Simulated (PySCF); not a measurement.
# A survey of ¹⁵N NMR shifts

Calculated, not measured (PySCF 2.14): GFN2-xTB geometry, shieldings: GIAO PBE0/pcSseg-1. Relativity neglected, one computed conformer, no solvent, one averaged value for each set of equivalent atoms.

Shieldings were converted by a linear fit to measured shifts: ¹⁵N: δ = -148.07 − 0.921σ (rms 6.3 ppm, 71 shifts vs CH3NO2, solution or neat liquid). Occasional misses reach two or three times the rms, and more in compound classes unlike the fitted ones.

(1) Give the ¹⁵N shifts of `N#CC[SiH]([SiH3])[SiH3]`, `N#C/C(F)=C(\C#N)CCl`.

(2) Match the shifts -16.0, -64.8, -86.1, -128.3, -300.7 ppm to `N#CC([SiH3])([SiH3])[SiH3]`, `CC1(C)CC=C(C#N)[S@@]1=O`, `Cc1cpc(N(C)C)s1`, `C=CCc1ncc(CO)s1`, `C=NCc1cc(SC)co1`.

Answers

(1) 
```csv
compound,environment,δ (ppm)
N#CC[SiH]([SiH3])[SiH3],nitrile nitrogen,-120.3
[N:1]#[C:2]/[C:3]([F:4])=[C:5](\[C:6]#[N:7])[CH2:8][Cl:9],N1: nitrile nitrogen,-73.6
[N:1]#[C:2]/[C:3]([F:4])=[C:5](\[C:6]#[N:7])[CH2:8][Cl:9],N7: nitrile nitrogen,-76.8
```

(2) -16.0: C=NCc1cc(SC)co1 (imine nitrogen); -64.8: C=CCc1ncc(CO)s1 (pyridine-type nitrogen of an azole); -86.1: CC1(C)CC=C(C#N)[S@@]1=O (nitrile nitrogen); -128.3: N#CC([SiH3])([SiH3])[SiH3] (nitrile nitrogen); -300.7: Cc1cpc(N(C)C)s1 (aniline-type nitrogen).

Timing: 7 timed runs behind this (PBE0/pcSseg-1 NMR shielding; inputs of 11 to 19 atoms) took 18 to 78 s of wall time each (median 45 s), on one thread of Arm Neoverse N1 or Arm Neoverse V2 (where recorded). Some hosts were shared with other jobs.
